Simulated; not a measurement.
Program: an electronic-structure code.

The input (input.yaml):

```yaml
accuracy: low
crystal:
  lattice:
    - [7.113787, 0.0, 0.0]
    - [0.0, 7.113787, 0.0]
    - [0.0, 0.0, 7.113787]
  atoms:
    - { symbol: Cl, position: [1.06395806, 0.26021065, 0.91459284] }
    - { symbol: Cl, position: [0.93724879, 0.26250403, 1.1701509] }
    - { symbol: Cl, position: [0.69220631, 0.72030047, 0.3162115] }
    - { symbol: Cl, position: [0.38724221, 0.70920345, 0.33188787] }
    - { symbol: Cl, position: [0.48413206, 0.11965015, 0.15692889] }
    - { symbol: Cl, position: [0.60631675, 0.01983552, -0.06912975] }
    - { symbol: Cl, position: [0.05825612, 0.75966209, 0.66918863] }
    - { symbol: Cl, position: [0.32015667, 0.87831719, 0.73508874] }
    - { symbol: Cl, position: [0.66805728, 0.45592457, 0.70858238] }
    - { symbol: Cl, position: [0.69251594, 0.25264946, 0.52348573] }
    - { symbol: Cl, position: [0.04905625, 0.74113836, 0.32815796] }
    - { symbol: Cl, position: [0.05027986, 0.72223427, 0.02189448] }
basis:
  ecutwfc: 500.0
kpoints:
  mp_grid: { grid: [1, 1, 1] }
hamiltonian:
  xc: r2scan
  dispersion: d3bj
scf:
  occupations: { method: fermi_dirac, width: 0.02 }
  lower_state_search: "off"
  max_iter: 53
md:
  timestep: 6
  n_steps: 25
  ensemble: nvt_langevin
  initial_velocities: maxwell_boltzmann
  seed: 156276
  friction: 0.01
```

Command:

```bash
$ dft run input.yaml --threads 1 --pin off --max-ram 3072MiB --backend cpu --events-out ev --progress --plain --runs-dir out
```

**Question.** What does the program answer?

**Answer.** The input was rejected before any iteration.

```
Error: invalid value for `md.temperature`: is required — the nvt_* ensembles, npt_langevin and the maxwell_boltzmann velocity draw need a target temperature in K
```

The r2SCAN-D3(BJ) dynamics run behind this (12 atoms in its input) lasted 0.02 s of wall time on one thread of Arm Neoverse V1. The host was shared, so the time is rough. The program was a development build.
